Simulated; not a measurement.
Correlation energies from several functionals, in hartree. Species: Cm+ [Rn] 5f7 7s2; Dy63+ [He] 2s1; Bi [Hg] 6p3; Ti4+ [Ar]; Ne [Ne]. Method: non-relativistic Kohn-Sham, exchange-only PBE, spin-polarised, spherical densities, point nucleus; computed with a radial shooting solver on a logarithmic mesh with Libxc functionals. Every spin shell is full or empty, so the densities are truly spherical. Functionals are evaluated on that one density, not self-consistently.

functional	Cm+	Dy63+	Bi	Ti4+	Ne
PW92	-10.088	-0.38670	-8.6246	-1.5852	-0.73923
Chachiyo	-9.9765	-0.38402	-8.5303	-1.5597	-0.72372
PBE	-6.0089	-0.058760	-5.0881	-0.76461	-0.34560
LYP	-5.1874	-0.096219	-4.4745	-0.81477	-0.38267
AM05	-9.5404	-0.33863	-8.1333	-1.4447	-0.66418
revTPSS	-6.0544	-0.059123	-5.1274	-0.78389	-0.35994
r2SCAN	-6.0919	-0.063529	-5.1377	-0.75664	-0.34578
B95	-7.5179	-0.13687	-6.3059	-0.92973	-0.38677
Tao-Mo	-5.8933	-0.041707	-4.9729	-0.71084	-0.30986

Timing: 5 timed runs behind this needed 0.11 to 0.49 s of wall time each (median 0.18 s), on one thread (processor not recorded).
